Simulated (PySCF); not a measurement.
**Finite-field polarisability of Cl²⁺ (chlorine, charge +2)**

[Ne] 3s2 3p3, high-spin 4S determinant. All numbers are calculated (PySCF 2.14, no relativity, point nucleus, in def2-TZVPPD). Frozen: [Ne]. Energy changes in a uniform field (μhartree):

```csv
axis,F (au),HF,MP2,CCSD,CCSD(T)
x,0.0058,-100.142,-96.111,-95.691,-95.522
x,0.0116,-400.590,-384.471,-382.802,-382.124
```

(1) Derive α along x at CCSD(T) from the two fields.

(2) And the mean polarisability at each level?

Answers

(1) With ΔE = −αF²/2 − γF⁴/24, α = −(16 ΔE(F) − ΔE(2F))/(6F²) = 5.679 bohr³.

(2) HF 5.954, MP2 5.714, CCSD 5.689, CCSD(T) 5.679 bohr³.
